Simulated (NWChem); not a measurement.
```json
[
 {"": "A", "SMILES": "CO[SeH]", "formula": "CH4OSe", "geometry optimised at": "PBE0/def2-SVP"},
 {"": "B", "SMILES": "CO[Se]Cl", "formula": "CH3ClOSe", "geometry optimised at": "PBE0/def2-SVP"},
 {"": "C", "SMILES": "[Se](OC)I", "formula": "CH3IOSe", "geometry optimised at": "PBE0/def2-SVP"},
 {"": "D", "SMILES": "[CH3][Al]([Cl])[Cl]", "formula": "CH3AlCl2", "geometry optimised at": "PBE0/def2-SVP"}
]
```

**Question.** Rank by vertical ionisation energy (ΔSCF), lowest first, as NWChem gives it at PBE0/def2-SVP; def2 core potentials past Kr. Flexible species stand in one conformer each, which need not be the lowest.

**Answer.** C (8.62 eV), B (9.00 eV), A (9.21 eV), D (10.92 eV)
